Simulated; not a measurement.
Minus the highest occupied eigenvalue as an estimate of the ionisation energy, Ac20+ to Ac39+. The LB94 potential has the -1/r tail that LDA and GGA lack but no energy functional. All-electron calculation, non-relativistic Kohn-Sham, LB94 model potential, spin-polarised, spherical densities, point nucleus; open shells are filled with parallel spins first (spin-orbit coupling, left out, can overturn this in heavy ions); relativity is left out, which matters for an element this heavy. Program: a radial shooting solver on a logarithmic mesh with Libxc functionals.

species           configuration     HOMO  -e(HOMO) (eV)  <r> (bohr)  IE, NIST (eV)    kind
Ac20+             [Xe] 4f14 5d1    5d up         472.28       0.829            470  theory
Ac21+                 [Xe] 4f14       5p         587.56       0.771            610  theory
Ac22+    [Kr] 4d10 4f14 5s2 5p5  5p down         617.46       0.763            640  theory
Ac23+    [Kr] 4d10 4f14 5s2 5p4  5p down         647.86       0.756            670  theory
Ac24+    [Kr] 4d10 4f14 5s2 5p3    5p up         680.04       0.752            710  theory
Ac25+    [Kr] 4d10 4f14 5s2 5p2    5p up         710.98       0.746            780  theory
Ac26+    [Kr] 4d10 4f14 5s2 5p1    5p up         742.38       0.739            820  theory
Ac27+        [Kr] 4d10 4f14 5s2       5s         825.89       0.716            920  theory
Ac28+        [Kr] 4d10 4f14 5s1    5s up         859.13       0.711            950  theory
Ac29+            [Kr] 4d10 4f14       4f         1103.4       0.358           1030  theory
Ac30+            [Kr] 4d10 4f13  4f down         1162.3       0.354           1100  theory
Ac31+            [Kr] 4d10 4f12  4f down         1222.3       0.350           1170  theory
Ac32+            [Kr] 4d10 4f11  4f down         1283.3       0.346           1240  theory
Ac33+            [Kr] 4d10 4f10  4f down         1345.3       0.342           1310  theory
Ac34+             [Kr] 4d10 4f9  4f down         1408.3       0.338           1380  theory
Ac35+             [Kr] 4d10 4f8  4f down         1472.4       0.335           1460  theory
Ac36+             [Kr] 4d10 4f7    4f up         1549.2       0.331           1530  theory
Ac37+             [Kr] 4d10 4f6    4f up         1615.8       0.327           1610  theory
Ac38+             [Kr] 4d10 4f5    4f up         1683.4       0.324           1680  theory
Ac39+             [Kr] 4d10 4f4    4f up         1752.0       0.321           1750  theory

Reference values: NIST Atomic Spectra Database (exp. = measured, semi-emp. = semi-empirical, theory = theoretical value adopted there). Relativity is left out here, which matters for elements this heavy. Open shells are spherical and high-spin; term and fine-structure splittings are not resolved. For the highly charged ions the gap to NIST does not measure LB94 alone. Relativity, which these runs lack, binds the s electron of Ac28+ more strongly by about 13 eV (Dirac minus Schroedinger energy of a one-electron ion with the same level; inner penetration adds to it), while NIST minus -e(HOMO) is 90.873 eV. Steps in the NIST column where removal passes from j = l + 1/2 to j = l - 1/2 have no counterpart in these runs.

Timing: 20 timed runs behind this took 0.16 to 0.23 s of wall time each (median 0.19 s), on one thread (processor not recorded).
